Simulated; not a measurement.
Values are calculated unless marked as measured or tabulated.
Cl2+, 15 electrons, occupied as [Ne] 3s2 3p3.

Code: a radial shooting solver on a logarithmic mesh with Libxc functionals. Model: scalar-relativistic Kohn-Sham, SOGGA, spin-polarised, spherical densities, point nucleus; open shells are filled with parallel spins first.

Energy parts (Ry):
total: -918.58903
kinetic: 922.85964
electron-nucleus: -2163.98124
Hartree: 375.70018
exchange-correlation: -53.16761

Orbitals (lengths in bohr, moments of r in powers of bohr):
orbital,occ.,eigenvalue (Ry),<r^4>,<r>
1s up,1,-203.9639,0.0003215,0.09107
1s down,1,-203.9181,0.0003213,0.09105
2s up,1,-20.56725,0.09956,0.4445
2s down,1,-20.52220,0.09861,0.4441
2p up,3,-16.11285,0.09097,0.4067
2p down,3,-16.05148,0.08983,0.4064
3s up,1,-3.39697,8.922,1.438
3s down,1,-3.09285,9.478,1.449
3p up,3,-2.42168,14.43,1.588
3p down,0,-2.13065,16.44,1.623
3d up,0,-1.09520,55.22,2.095
3d down,0,-0.86867,90.92,2.329
4s up,0,-0.93251,337.0,3.672

The highest occupied level is 3p up at -32.949 eV. For comparison, the ionisation energy in NIST's Atomic Spectra Database is 39.8 eV (semi-empirical). In exact Kohn-Sham theory the highest level is minus the ionisation energy, but local and semilocal functionals leave it too shallow, through self-interaction and a potential that decays too fast; potentials with the right tail come closer. Spin moment in Bohr magnetons: 3.

Timing: the run behind this took 0.1 s on one thread (processor not recorded).
